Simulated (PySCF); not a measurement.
Compound: CH5BCl2OSi.
Bonds: C1–O2, O2–Si3, Si3–B4, B4–Cl5, B4–Cl6. Hydrogens: H7, H8, H9 on C1; H10, H11 on Si3.

The calculation used PBE0-D3(BJ)/def2-SVP geometry optimisation, gas phase in PySCF.

Task: Give the optimised bond lengths and angles.

Result: 
```tsv
bond	length (Å)
C1–O2	1.400
O2–Si3	1.666
Si3–B4	2.015
B4–Cl5	1.752
B4–Cl6	1.742
C1–H7, C1–H8, C1–H9	1.104
Si3–H10, Si3–H11	1.501
```

Bonds in one row agree within 0.01 Å and their mean is given. A selection of angles:
```tsv
angle	degrees
O2–C1–H7	112.1
O2–C1–H8	108.8
H7–C1–H8	107.9
C1–O2–Si3	124.2
O2–Si3–B4	108.0
O2–Si3–H10	111.3
B4–Si3–H10	109.8
H10–Si3–H11	107.0
Si3–B4–Cl5	118.7
Si3–B4–Cl6	122.4
Cl5–B4–Cl6	118.9
```

Torsions: C1–O2–Si3–B4 -176° (antiperiplanar); O2–Si3–B4–Cl5 176° (antiperiplanar). The mirror-image conformer, all signs reversed, is as good.

Si3 (oxygen-bound silicon) is tetrahedral (angles from 107.0° to 111.3°). B4 (three-coordinate boron) is planar (angles 122.4°, 118.9° and 118.7°, sum 360.0°, 0.00 Å off the plane of its three neighbours).

Point group: near Cs, missed by 0.29 Å at most; the miss may be what the optimiser left on a soft mode. Not checked by PBE0-D3(BJ)/def2-SVP frequencies. One conformer, not necessarily the lowest.

The PBE0-D3(BJ)/def2-SVP geometry optimisation behind this (11 atoms in its input) took 46 s of wall time on one thread of Arm Neoverse V2, with a peak memory of 0.52 GiB. The host was shared with other jobs, which can slow a run.
